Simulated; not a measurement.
Consider the formal exchange of groups at the Si–C bond: `CC[SiH2]N` + `N[Si](O)(F)F` → `N[SiH2][Si](N)(F)F` + `CCO`.

Program: an electronic-structure code. Geometries: PBE0-D4/def2-TZVP. ΔE: electronic, gas phase. CBS: MP2 limit from def2 TZ/QZ plus the TZ coupled-cluster correction, frozen cores. DFT in def2-TZVPP. B3LYP here is the variant with VWN-RPA as its local correlation; programs differ in this. Each species was taken in one conformer, which may not be the lowest.

(1) Is it downhill or uphill in electronic energy at CCSD(T)/CBS, and by how much? (An estimate is asked.)

(2) What do these levels give: r2SCAN-D4, PBE0-D4, B3LYP, HF/def2-QZVPP, MP2/def2-QZVPP, CCSD/CBS(def2)? (An estimate is asked.)

Largest T1 diagnostic among the species: 0.012.

## Answers

(1) The program gave: Uphill: ΔE = +2.22 eV.

(2) Computed: r2SCAN-D4 2.16, PBE0-D4 2.02, B3LYP 2.07, HF/def2-QZVPP 2.30, MP2/def2-QZVPP 2.35, CCSD/CBS(def2) 2.24 eV.

From PBE to PBE0 (25 % exact exchange), in def2-TZVPP and without D4, ΔE moves by +0.14 eV.

Wall times of runs on species here: PBE0-D4/def2-TZVP vibrational analysis (3 runs), 63 s to 2.2 min each. They ran on 2 to 4 threads of Arm Neoverse V1 (where recorded). Some shared hosts; development build.
